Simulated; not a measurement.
`OC([SiH3])([SiH3])S` + `O[Si]O` → `O[Si]O[SiH3]` + `OC([SiH3])S`  (ligand exchange at the Si–C bond)

Gas-phase electronic energies from the program, PBE0-D4/def2-TZVP geometries. CCSD(T)/CBS is the MP2 limit (def2-TZVPP, def2-QZVPP) plus CCSD(T) − MP2 in def2-TZVPP, frozen cores. This one scheme is used for every species. DFT in def2-TZVPP. One conformer a species, not always the lowest.

`OC([SiH3])([SiH3])S`:

```xyz
13

O    -0.005    0.413    1.682
C    -0.225    0.225    0.289
Si    1.141    1.117   -0.699
Si   -0.195   -1.644   -0.031
S    -1.809    0.883   -0.288
H    -0.199    1.333    1.897
H     0.955    0.960   -2.163
H     2.448    0.547   -0.287
H     1.093    2.559   -0.331
H    -1.401   -2.245    0.597
H     1.032   -2.248    0.549
H    -0.217   -1.869   -1.498
H    -2.618   -0.031    0.283
```

`O[Si]O`:

Z-matrix (Å, degrees):
```
O
Si 1 1.642
H 1 0.964 2 117.5
O 2 1.663 1 99.4 3 0.0
H 4 0.960 2 116.1 1 180.0
```

`O[Si]O[SiH3]`:

Z-matrix (Å, degrees):
```
Si
O 1 1.646
H 1 1.484 2 108.8
H 1 1.484 2 108.8 3 119.4
H 1 1.486 2 110.6 3 -120.3
Si 2 1.656 1 142.0 3 119.9
O 6 1.643 2 101.2 1 -179.6
H 7 0.963 6 118.3 2 0.0
```

`OC([SiH3])S`:

```xyz
10

O     0.467   -1.594    0.206
C    -0.076   -0.312    0.480
Si    0.324    0.952   -0.888
S    -1.862   -0.418    0.598
H     1.417   -1.498    0.074
H     0.295    0.071    1.439
H     0.088    2.337   -0.406
H    -0.494    0.672   -2.094
H     1.767    0.783   -1.220
H    -1.926   -0.995    1.811
```

```json
{"level": "PBE-D4", "ΔE (kcal/mol)": "-17.9"}
{"level": "B2PLYP", "ΔE (kcal/mol)": "-23.8"}
```

What does CCSD(T)/CBS give? (Best estimate.)

The program gave: -21.6 kcal/mol. The listed levels differ from it by 3.7, -2.2 kcal/mol.

Largest T1 diagnostic among the species: 0.015.

The D4 term adds +2.4 kcal/mol with B3LYP and +1.3 kcal/mol with PBE0; it sums over pairs of atoms, weighted by their polarisabilities, and B3LYP, whose exchange is more repulsive, gets the larger term. From PBE to PBE0 (25 % exact exchange), in def2-TZVPP and without D4, ΔE moves by −1.6 kcal/mol.

B3LYP here is the variant with VWN-RPA as its local correlation; programs differ in this.

CCSD(T)/CBS has its own doubt, a few kJ/mol and more with outer-core shells, so smaller differences from it don't rank the levels.

Wall times of runs on species here (5 to 13 atoms): PBE-D4/def2-TZVPP single point (4 runs), 0.65 to 3.7 s each on 2 to 4 threads; PBE0-D4/def2-TZVPP single point (4 runs), 0.6 to 4.8 s each on 2 to 4 threads; MP2/def2-QZVPP single point (2 runs), 29 to 38 s each on 2 to 4 threads; CCSD(T)/def2-TZVPP single point (4 runs), 3 s to 14 min each on 2 to 4 threads, plus one NVIDIA H100 GPU for one of the runs; CCSD(T)/def2-QZVPP single point (2 runs), 14 s to 2.1 min each on 2 threads, plus one NVIDIA H100 GPU for one of the runs; PBE0-D4/def2-TZVP vibrational analysis (3 runs), 16 s to 3.2 min each on 2 threads. They ran on AMD EPYC 7R13 or Arm Neoverse V1 (where recorded). Some hosts and some GPUs were shared with other jobs. The program was a development build.
